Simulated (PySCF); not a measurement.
## In(AsMe3)H3: computed shieldings and shifts

In(AsMe3)H3, C3H12AsIn, point group C1.

Geometry:
```tsv
atom	x (Å)	y (Å)	z (Å)
In1	0.028	0.013	-2.790
As2	-0.011	-0.006	0.003
C3	0.711	1.575	0.871
C4	-1.742	-0.169	0.871
C5	0.994	-1.421	0.877
H6	0.660	1.484	1.966
H7	0.137	2.454	0.546
H8	1.756	1.708	0.560
H9	-2.379	0.672	0.562
H10	-2.219	-1.104	0.547
H11	-1.635	-0.168	1.966
H12	0.600	-2.394	0.552
H13	2.047	-1.353	0.569
H14	0.921	-1.339	1.971
H15	1.764	-0.012	-2.961
H16	-0.806	1.529	-3.010
H17	-0.854	-1.469	-3.041
```

GIAO calculations in PySCF on the PBE0-D3(BJ)/def2-SVP structure: isolated species, scalar relativity only through the core potential, equivalent atoms averaged; basis pcSseg-1 (def2-TZVP on In).

(1) Give the isotropic shieldings (ppm) with KT2, PBE0.

(2) And the chemical shifts, against references computed in the same way?

(3) Which part of the shielding of As2 depends on the functional?

Results:

(1) 
```json
{"atoms": "As2", "environment": "arsenic bonded to 3 C, In", "KT2": "1381", "PBE0": "1401"}
{"atoms": "C3/C4/C5", "environment": "carbon bonded to As, 3 H", "KT2": "168.9", "PBE0": "171.6"}
{"atoms": "H15/H16/H17", "environment": "hydrogen on a In bonded to As", "KT2": "26.52", "PBE0": "26.78"}
{"atoms": "H6/H7/H8/H9/H10/H11/H12/H13/H14", "environment": "hydrogen on a carbon bonded to As", "KT2": "30.05", "PBE0": "30.18"}
{"atoms": "HOMO–LUMO gap (eV)", "environment": "–", "KT2": "5.55", "PBE0": "7.42"}
```

(2) 
| atoms | nucleus, reference | KT2 | PBE0 |
| --- | --- | --- | --- |
| As2 | $^{75}$As, AsH3 | 539 | 510 |
| C3/C4/C5 | $^{13}$C, TMS | 14.3 | 12.8 |
| H15/H16/H17 | $^{1}$H, TMS | 4.66 | 4.48 |
| H6/H7/H8/H9/H10/H11/H12/H13/H14 | $^{1}$H, TMS | 1.13 | 1.09 |

(3) Diamagnetic: KT2 2885, PBE0 2880 ppm; paramagnetic: KT2 -1503, PBE0 -1480 ppm. The diamagnetic part, set mainly by inner electrons, hardly moves; the paramagnetic part goes with low-lying magnetically allowed excitations and carries the spread.

In is described by an effective core potential, so it has no shielding of its own here; spin–orbit effects on the atoms bonded to it, which can be large, are absent, and the values of these neighbours are rough. Relativistic effects, spin–orbit coupling among them, are left out; they matter for As and for the light atoms bonded to it.

Wall time of the runs with 17 atoms in the input: PBE0/pcSseg-1 In:def2-TZVP NMR shielding, 39 s; KT2/pcSseg-1 In:def2-TZVP NMR shielding, 48 s. They ran on one thread of Arm Neoverse V1. Each time covers all that its run computed. The hosts were shared with other jobs.
